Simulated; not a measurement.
Steps of a relaxation of CH8AlNSSi with RKS PBE0-D4/def2-TZVP.

```sh
$ dft run in.yaml --threads 4 --pin off --events-out ev --progress --plain --max-ram 10444MiB
```

```yaml
crystal:
  periodic: [false, false, false]
  atoms:
    - {symbol: C, position_ang: [-1.229824, 1.103820, 1.094473]}
    - {symbol: N, position_ang: [-0.998436, 1.024446, -0.338681]}
    - {symbol: Si, position_ang: [-0.256963, -0.292587, -1.172463]}
    - {symbol: Al, position_ang: [1.037783, -2.075754, -0.139826]}
    - {symbol: S, position_ang: [2.284483, -0.183631, -1.021428]}
    - {symbol: H, position_ang: [-0.553422, 1.828934, 1.603036]}
    - {symbol: H, position_ang: [-1.051806, 0.110245, 1.555020]}
    - {symbol: H, position_ang: [-2.276512, 1.397877, 1.330368]}
    - {symbol: H, position_ang: [-1.156673, 1.902906, -0.840514]}
    - {symbol: H, position_ang: [-0.357953, 0.066657, -2.635031]}
    - {symbol: H, position_ang: [1.053151, -2.040890, 1.462149]}
    - {symbol: H, position_ang: [1.292956, -3.364178, -1.047610]}
    - {symbol: H, position_ang: [2.233615, 0.487455, 0.165307]}
basis:
  gaussian: {orbitals: def2-TZVP}
hamiltonian: {xc: pbe0, dispersion: d4}
relax: {f_tol: 0.005, max_steps: 150}
```

Positions (Å) and forces (eV/Å) along the path, 10 of 12 steps:

```xyz
13
step=1 energy=-27957.1488 eV
C    -1.230    1.104    1.094   -0.026   -0.008    0.385
N    -0.998    1.024   -0.339    0.148    0.020   -0.434
Si   -0.257   -0.293   -1.172   -0.030    0.666    0.200
Al    1.038   -2.076   -0.140    0.079    0.071   -0.031
S     2.284   -0.184   -1.021   -0.411    0.102    0.495
H    -0.553    1.829    1.603   -0.320   -0.372   -0.316
H    -1.052    0.110    1.555   -0.082    0.479   -0.263
H    -2.277    1.398    1.330    0.530   -0.158   -0.189
H    -1.157    1.903   -0.841    0.109   -0.576    0.352
H    -0.358    0.067   -2.635    0.018   -0.090    0.326
H     1.053   -2.041    1.462    0.003   -0.010   -0.192
H     1.293   -3.364   -1.048   -0.021    0.144    0.105
H     2.234    0.487    0.165    0.002   -0.267   -0.438
13
step=3 energy=-27957.2135 eV
C    -1.205    1.093    1.080   -0.008    0.004   -0.035
N    -0.979    1.021   -0.346   -0.045   -0.090   -0.026
Si   -0.253   -0.281   -1.158    0.079    0.089    0.136
Al    1.009   -2.065   -0.142   -0.058   -0.056    0.046
S     2.179   -0.143   -0.985    0.119    0.056   -0.106
H    -0.529    1.796    1.575    0.048    0.043    0.035
H    -1.038    0.110    1.521    0.009   -0.056    0.030
H    -2.231    1.389    1.305   -0.063    0.024    0.029
H    -1.124    1.889   -0.834   -0.019    0.076   -0.028
H    -0.371    0.037   -2.605    0.026   -0.015   -0.047
H     1.070   -2.035    1.443   -0.012   -0.008    0.025
H     1.297   -3.333   -1.043    0.024   -0.015   -0.021
H     2.195    0.486    0.205   -0.099   -0.051   -0.038
13
step=4 energy=-27957.2208 eV
C    -1.203    1.099    1.082    0.001    0.004   -0.013
N    -0.983    1.022   -0.345   -0.003   -0.033   -0.012
Si   -0.235   -0.272   -1.150    0.044   -0.023    0.008
Al    1.015   -2.069   -0.143   -0.077   -0.060    0.023
S     2.189   -0.148   -0.997    0.033    0.112    0.034
H    -0.527    1.808    1.572    0.028    0.028    0.025
H    -1.030    0.118    1.527    0.003   -0.037    0.017
H    -2.230    1.392    1.312   -0.039    0.016    0.013
H    -1.133    1.889   -0.835   -0.014    0.054   -0.017
H    -0.350    0.037   -2.601   -0.010   -0.017   -0.024
H     1.071   -2.043    1.443    0.011   -0.004    0.013
H     1.308   -3.334   -1.048    0.008   -0.006   -0.012
H     2.129    0.467    0.199    0.015   -0.034   -0.055
13
step=5 energy=-27957.2223 eV
C    -1.204    1.101    1.082    0.006    0.003   -0.001
N    -0.985    1.023   -0.346   -0.008   -0.004   -0.011
Si   -0.231   -0.269   -1.149    0.040   -0.026    0.005
Al    1.011   -2.072   -0.142   -0.053   -0.040    0.012
S     2.191   -0.143   -0.997    0.006    0.068    0.010
H    -0.527    1.809    1.572    0.011    0.011    0.011
H    -1.032    0.119    1.528   -0.001   -0.015    0.006
H    -2.231    1.396    1.313   -0.015    0.008    0.002
H    -1.137    1.890   -0.837   -0.009    0.023   -0.002
H    -0.353    0.029   -2.602    0.000   -0.011   -0.007
H     1.074   -2.049    1.444    0.010   -0.003    0.002
H     1.309   -3.333   -1.053    0.003    0.001   -0.005
H     2.134    0.465    0.202    0.009   -0.014   -0.023
13
step=7 energy=-27957.2241 eV
C    -1.206    1.108    1.081    0.010    0.000   -0.004
N    -0.991    1.024   -0.348   -0.012    0.018    0.008
Si   -0.216   -0.264   -1.141   -0.002   -0.020   -0.001
Al    0.999   -2.082   -0.143    0.003   -0.003   -0.003
S     2.184   -0.122   -0.994   -0.002   -0.004   -0.017
H    -0.523    1.814    1.568   -0.002   -0.003    0.000
H    -1.040    0.126    1.529   -0.004    0.003   -0.001
H    -2.231    1.410    1.312    0.003    0.001   -0.005
H    -1.147    1.889   -0.841    0.000   -0.005    0.002
H    -0.350    0.003   -2.599    0.006    0.003    0.006
H     1.097   -2.071    1.443    0.002    0.000   -0.005
H     1.307   -3.329   -1.070   -0.002    0.002    0.002
H     2.136    0.458    0.217   -0.001    0.008    0.018
13
step=8 energy=-27957.2241 eV
C    -1.207    1.110    1.080    0.004    0.000   -0.005
N    -0.992    1.024   -0.348   -0.002   -0.006    0.003
Si   -0.216   -0.265   -1.138   -0.002    0.003    0.007
Al    0.999   -2.084   -0.144    0.015    0.006   -0.004
S     2.182   -0.120   -0.993   -0.010    0.001    0.008
H    -0.521    1.814    1.567    0.002    0.001    0.002
H    -1.045    0.128    1.530   -0.002    0.000    0.001
H    -2.231    1.417    1.311   -0.001    0.003    0.000
H    -1.147    1.889   -0.842    0.000    0.000   -0.005
H    -0.349    0.000   -2.596    0.002    0.001   -0.002
H     1.108   -2.075    1.441   -0.004   -0.002    0.001
H     1.307   -3.328   -1.074   -0.003   -0.002   -0.001
H     2.134    0.455    0.222    0.001   -0.004   -0.007
13
step=9 energy=-27957.2242 eV
C    -1.207    1.112    1.080    0.000    0.000   -0.003
N    -0.994    1.023   -0.348    0.003   -0.013    0.001
Si   -0.216   -0.266   -1.137   -0.013    0.008    0.008
Al    1.003   -2.085   -0.145    0.000    0.004   -0.002
S     2.180   -0.118   -0.992    0.009    0.006    0.014
H    -0.520    1.814    1.566    0.002    0.001    0.002
H    -1.049    0.130    1.531   -0.001    0.000    0.001
H    -2.231    1.422    1.311    0.000    0.002    0.001
H    -1.149    1.887   -0.844    0.001    0.001   -0.005
H    -0.347   -0.001   -2.595   -0.001    0.001   -0.004
H     1.111   -2.079    1.440    0.000    0.000    0.003
H     1.306   -3.329   -1.077    0.002   -0.001   -0.002
H     2.133    0.455    0.224    0.000   -0.008   -0.013
13
step=10 energy=-27957.2242 eV
C    -1.208    1.114    1.080   -0.002    0.001    0.000
N    -0.996    1.023   -0.348    0.002   -0.012    0.002
Si   -0.218   -0.267   -1.135   -0.006    0.009    0.003
Al    1.005   -2.085   -0.146   -0.001   -0.001   -0.001
S     2.180   -0.117   -0.991    0.004    0.003    0.011
H    -0.518    1.814    1.565    0.001    0.000    0.001
H    -1.053    0.131    1.532   -0.001    0.000    0.000
H    -2.230    1.427    1.311    0.001    0.002    0.001
H    -1.150    1.886   -0.845    0.001    0.000   -0.004
H    -0.348   -0.003   -2.594   -0.001    0.001   -0.003
H     1.113   -2.081    1.438    0.001    0.000    0.002
H     1.310   -3.327   -1.080    0.000   -0.001   -0.001
H     2.133    0.451    0.227    0.000   -0.002   -0.009
13
step=11 energy=-27957.2243 eV
C    -1.209    1.115    1.080   -0.002    0.001    0.003
N    -0.998    1.021   -0.348    0.001   -0.005    0.004
Si   -0.219   -0.269   -1.134    0.001    0.003   -0.004
Al    1.008   -2.086   -0.147   -0.002    0.001    0.005
S     2.181   -0.116   -0.989   -0.001    0.001   -0.003
H    -0.515    1.813    1.564    0.000   -0.001   -0.001
H    -1.058    0.133    1.533    0.000    0.001   -0.001
H    -2.229    1.435    1.311    0.003    0.000   -0.001
H    -1.151    1.884   -0.846    0.000   -0.001   -0.003
H    -0.349   -0.005   -2.592    0.000    0.002   -0.001
H     1.116   -2.084    1.437    0.000   -0.001    0.000
H     1.311   -3.327   -1.083    0.001    0.001   -0.001
H     2.133    0.451    0.229    0.000   -0.001    0.000
13
step=12 energy=-27957.2243 eV
C    -1.209    1.116    1.080   -0.003    0.002    0.004
N    -0.999    1.020   -0.349    0.000    0.000    0.004
Si   -0.219   -0.269   -1.134    0.004    0.000   -0.002
Al    1.008   -2.085   -0.146   -0.001   -0.002   -0.002
S     2.180   -0.116   -0.988   -0.002   -0.001   -0.002
H    -0.512    1.811    1.563    0.000   -0.002   -0.001
H    -1.062    0.133    1.533    0.000    0.001   -0.001
H    -2.228    1.439    1.311    0.003   -0.001   -0.001
H    -1.153    1.883   -0.847    0.000   -0.001   -0.001
H    -0.348   -0.005   -2.592    0.000    0.000    0.001
H     1.117   -2.087    1.438   -0.001    0.001   -0.001
H     1.312   -3.324   -1.085    0.001    0.000    0.001
H     2.132    0.451    0.230    0.000    0.003    0.002
```

It took 63 s on 4 threads of an Arm Neoverse V1 on a shared host, with 0.7 GiB of host memory at the peak.
